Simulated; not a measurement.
Isoelectronic series with 37 electrons, all held in the configuration [Kr] 5s1, which need not be the ground one along the series. Method: scalar-relativistic Kohn-Sham, r2SCAN, spin-polarised, spherical densities, finite nucleus; open shells are filled with parallel spins first (spin-orbit coupling, left out, can overturn this in heavy ions); meta-GGA in the generalised Kohn-Sham scheme; Fermi nuclear charge, rms radius of each element as measured or else 0.836 A^(1/3) + 0.57 fm; computed with a radial shooting solver on a logarithmic mesh with Libxc functionals. Total energies (hartree) and mean radii <r> (bohr):

ion,E (hartree),5s up,4p down,4p up,4s down
Rb,-2981.68263,5.219,1.719,1.726,1.462
Rh8+,-4766.52170,1.892,0.9855,0.9876,0.9274
I16+,-7017.28658,1.278,0.7132,0.7140,0.6868
Pm24+,-9754.2868,0.9736,0.5615,0.5619,0.5452
Tm32+,-13005.3249,0.7864,0.4630,0.4633,0.4504
Ir40+,-16807.0466,0.6574,0.3933,0.3935,0.3818
At48+,-21207.7458,0.5622,0.3411,0.3413,0.3292
Np56+,-26271.6958,0.4882,0.3004,0.3006,0.2873
Md64+,-32087.6671,0.4285,0.2677,0.2679,0.2526
Mt72+,-38780.7875,0.3787,0.2407,0.2409,0.2232
Ts80+,-46534.3334,0.3360,0.2180,0.2182,0.1975

Run times: 11 timed runs behind this took 0.27 to 0.35 s of wall time each (median 0.29 s), on one thread (processor not recorded).
